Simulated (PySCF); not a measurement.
A survey of 17O NMR shifts

Isolated molecule, fast rotation and ring inversion assumed for equivalent nuclei, relativity neglected, one conformer. Geometry: GFN2-xTB; PBE0/pcSseg-1 with gauge-including orbitals; PySCF 2.14.

Shieldings were converted by a linear fit to measured shifts: 17O (scatter 10.7 ppm rms, 12.2 ppm with the 3 outliers that the fit left out vs liquid water, solution or neat liquid). Occasional misses reach two or three times the rms, and more in compound classes unlike the fitted ones.

Q: Give the 17O shifts of `O=S1(=O)C=C([SiH2][SiH3])CC1`, `CS[Si@@H]1CC[Si@@H](C=O)O1`, `C=C(S[SiH2]C[SiH3])C(=O)O`, `C=N[C@@H]1OC[SiH2]1`, `C[C@@H]1CC(=O)O[Si@H]1S[SiH3]`, `C[S@](=O)CO[SiH2]C#C[SiH3]`, `CS(=O)(=O)CC#C[SiH2][SiH3]`, `COC[C@@H](CF)OC`.

A: 
```json
{"compound": "O=S1(=O)C=C([SiH2][SiH3])CC1", "environment": "S=O oxygen (×2)", "δ (ppm)": "180.0"}
{"compound": "[CH3:1][S:2][Si@@H:3]1[CH2:4][CH2:5][Si@@H:6]([CH:7]=[O:8])[O:9]1", "environment": "O8: carbonyl oxygen", "δ (ppm)": "834.5"}
{"compound": "[CH3:1][S:2][Si@@H:3]1[CH2:4][CH2:5][Si@@H:6]([CH:7]=[O:8])[O:9]1", "environment": "O9: oxygen bonded to 2 Si, in a 5-membered ring", "δ (ppm)": "13.3"}
{"compound": "[CH2:1]=[C:2]([S:3][SiH2:4][CH2:5][SiH3:6])[C:7](=[O:8])[OH:9]", "environment": "O8: carbonyl oxygen", "δ (ppm)": "342.9"}
{"compound": "[CH2:1]=[C:2]([S:3][SiH2:4][CH2:5][SiH3:6])[C:7](=[O:8])[OH:9]", "environment": "O9: acid hydroxyl oxygen", "δ (ppm)": "136.3"}
{"compound": "C=N[C@@H]1OC[SiH2]1", "environment": "ether oxygen", "δ (ppm)": "19.6"}
{"compound": "[CH3:1][C@@H:2]1[CH2:3][C:4](=[O:5])[O:6][Si@H:7]1[S:8][SiH3:9]", "environment": "O5: carbonyl oxygen", "δ (ppm)": "386.4"}
{"compound": "[CH3:1][C@@H:2]1[CH2:3][C:4](=[O:5])[O:6][Si@H:7]1[S:8][SiH3:9]", "environment": "O6: oxygen bonded to C, Si, in a 5-membered ring", "δ (ppm)": "168.5"}
{"compound": "[CH3:1][S@:2](=[O:3])[CH2:4][O:5][SiH2:6][C:7]#[C:8][SiH3:9]", "environment": "O3: S=O oxygen", "δ (ppm)": "-5.6"}
{"compound": "[CH3:1][S@:2](=[O:3])[CH2:4][O:5][SiH2:6][C:7]#[C:8][SiH3:9]", "environment": "O5: oxygen bonded to C, Si", "δ (ppm)": "-7.8"}
{"compound": "CS(=O)(=O)CC#C[SiH2][SiH3]", "environment": "S=O oxygen (×2)", "δ (ppm)": "167.8"}
{"compound": "[CH3:1][O:2][CH2:3][C@@H:4]([CH2:5][F:6])[O:7][CH3:8]", "environment": "O7: ether oxygen", "δ (ppm)": "-2.9"}
{"compound": "[CH3:1][O:2][CH2:3][C@@H:4]([CH2:5][F:6])[O:7][CH3:8]", "environment": "O2: ether oxygen", "δ (ppm)": "-21.8"}
```

In solution the two oxygens of a carboxylic acid give one averaged line by proton exchange, and hydrogen bonding shields acid and N–H amide carbonyl oxygens by tens of ppm; neither is in these numbers.

Timing: 8 timed runs behind this (PBE0/pcSseg-1 NMR shielding; inputs of 13 to 19 atoms) took 20 s to 1.9 min of wall time each (median 98 s), on one thread of Arm Neoverse N1 or Intel Xeon 6975P-C. The hosts were shared with other jobs, which can slow a run.
